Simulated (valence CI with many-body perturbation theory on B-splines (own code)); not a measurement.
# Energy levels of Es XCV

Computed by relativistic CI+MBPT: three valence electrons over a frozen Dirac-Fock core [He], a basis of 11 s, 11 p, 10 d, 8 f, 5 g, 2 h functions for each j, with the one-electron correlation potential Σ1 (screened to all orders), the two-electron term Σ2, the three-electron term Σ3, Breit, model QED; selected single and double excitations, second order for the rest, scaled by the run's own slope (own B-spline code, finite nucleus).

No measured spectrum was set against this ion. As an estimate, large intervals hold to a few tenths of a per cent, small ones and those within an open d or f shell to about a per cent.

Levels 181 to 195 of 195, with energies above the lowest level, (2s^2 2p1/2) J=1/2. "Leading %" is the weight of the configuration and term that name the level; weights of strongly mixed levels are sums over their largest components and can fall short. In the jj column 3d3/2^4 stands for four electrons in 3d with j = 3/2.

| No. | Configuration | Term | J | E (× 10³ cm⁻¹) | Leading % | Second component | Leading jj |
| --- | --- | --- | --- | --- | --- | --- | --- |
| 181 | 2s.2p.5f | 2F | 7/2 | 269930 | 31 | 30 % 2s.2p.5f 4D | 2s 2p1/2 5f7/2 (100 %) |
| 182 | 2s.2p.5g | 2H° | 9/2 | 269930 | 42 | 30 % 2s.2p.5g 4H° | 2s 2p1/2 5g7/2 (100 %) |
| 183 | 2s.2p.5g | 4H° | 7/2 | 269930 | 32 | 31 % 2s.2p.5g 2G° | 2s 2p1/2 5g7/2 (100 %) |
| 184 | 2s.2p.5g | 2F° | 5/2 | 269930 | 43 | 42 % 2s.2p.5g 4G° | 2s 2p1/2 5g7/2 (100 %) |
| 185 | 2s.2p.5f | 2D | 5/2 | 269930 | 42 | 27 % 2s.2p.5f 2F | 2s 2p1/2 5f7/2 (100 %) |
| 186 | 2s.2p.5g | 2H° | 11/2 | 270130 | 43 | 30 % 2s.2p.5g 4H° | 2s 2p1/2 5g9/2 (100 %) |
| 187 | 2s.2p.5g | 4F° | 9/2 | 270130 | 32 | 31 % 2s.2p.5g 2G° | 2s 2p1/2 5g9/2 (100 %) |
| 188 | 2s.2p.5g | 2F° | 7/2 | 270130 | 42 | 26 % 2s.2p.5g 2G° | 2s 2p1/2 5g9/2 (100 %) |
| 189 | 2p2.5p | 2P° | 3/2 | 272510 | 37 | 18 % 2p2.5p 4D° | 2p1/2^2 5p3/2 (99 %) |
| 190 | 2p2.5d | 2D | 3/2 | 272590 | 44 | 31 % 2p2.5d 4F | 2p1/2^2 5d3/2 (99 %) |
| 191 | 2p2.5d | 2D | 5/2 | 273330 | 38 | 17 % 2p2.5d 4D | 2p1/2^2 5d5/2 (99 %) |
| 192 | 2p2.5f | 2F° | 5/2 | 273370 | 43 | 28 % 2p2.5f 4G° | 2p1/2^2 5f5/2 (99 %) |
| 193 | 2p2.5f | 2F° | 7/2 | 273700 | 39 | 17 % 2p2.5f 2G° | 2p1/2^2 5f7/2 (99 %) |
| 194 | 2p2.5g | 2G | 7/2 | 273700 | 42 | 27 % 2p2.5g 4H | 2p1/2^2 5g7/2 (99 %) |
| 195 | 2p2.5g | 2G | 9/2 | 273900 | 39 | 17 % 2p2.5g 4F | 2p1/2^2 5g9/2 (99 %) |

Cost: a run of the calculation behind this needed 1.7 min on one thread of Arm Neoverse V2. The host was shared with other jobs.
